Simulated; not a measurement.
Consider the cleavage of the Si–Ga bond: `C[SiH](N)[GaH2]` + H₂Se → `C[SiH](N)[SeH]` + `[GaH3]`.

Computed with an electronic-structure code on PBE0-D4/def2-TZVP structures; ΔE is electronic, products minus reactants. CCSD(T)/CBS is the MP2 limit (def2-TZVPP, def2-QZVPP) plus CCSD(T) − MP2 in def2-TZVPP, frozen cores. Functionals use def2-TZVPP. B3LYP here is the variant with VWN-RPA as its local correlation; programs differ in this. For Ga, Se outer-core shells are correlated without core-valence functions, which leaves a few kJ/mol of doubt a bond. Scalar relativity is left out up to krypton. Each species was taken in one conformer, which may not be the lowest.

```tsv
level	ΔE (kJ/mol)	difference from CCSD(T)/CBS
PBE-D4	-55.9	9.3
r2SCAN-D4	-65.6	-0.4
PBE0-D4	-61.5	3.7
B3LYP-D4	-61.7	3.5
ωB97X-V	-66.1	-0.9
ωB97M-V	-68.4	-3.2
B2PLYP	-65.1	0.1
PBE	-54.9	10.3
r2SCAN	-65.5	-0.3
PBE0	-60.7	4.5
B3LYP	-60.0	5.2
HF/def2-TZVPP	-74.6	-9.4
MP2/def2-TZVPP	-72.4	-7.2
SCS-MP2/def2-TZVPP	-69.8	-4.6
CCSD/def2-TZVPP	-63.1	2.1
CCSD(T)/def2-TZVPP	-62.7	2.5
HF/def2-QZVPP	-75.4	-10.2
MP2/def2-QZVPP	-74.1	-8.9
SCS-MP2/def2-QZVPP	-71.7	-6.5
HF/CBS(def2)	-75.6	-10.4
MP2/CBS(def2)	-74.8	-9.6
CCSD/CBS(def2)	-65.6	-0.4
CCSD(T)/CBS	-65.2	0
```

Largest T1 diagnostic among the species: 0.013.

From PBE to PBE0 (25 % exact exchange), in def2-TZVPP and without D4, ΔE moves by −5.8 kJ/mol.

CCSD(T)/CBS has its own doubt, a few kJ/mol and more with outer-core shells, so smaller differences from it don't rank the levels.

Wall-clock times of runs on species here (3 to 12 atoms): PBE-D4/def2-TZVPP single point (4 runs), 0.8 to 3.1 s each; B3LYP-D4/def2-TZVPP single point (4 runs), 0.81 to 6.5 s each; PBE0-D4/def2-TZVP vibrational analysis (3 runs), 4.5 s to 2.8 min each; CCSD(T)/def2-TZVPP single point (4 runs), 1.4 s to 3.9 min each. They ran on 2 to 4 threads of various AMD EPYC and Arm Neoverse processors (where recorded). Some hosts were shared with other jobs. The program was a development build.
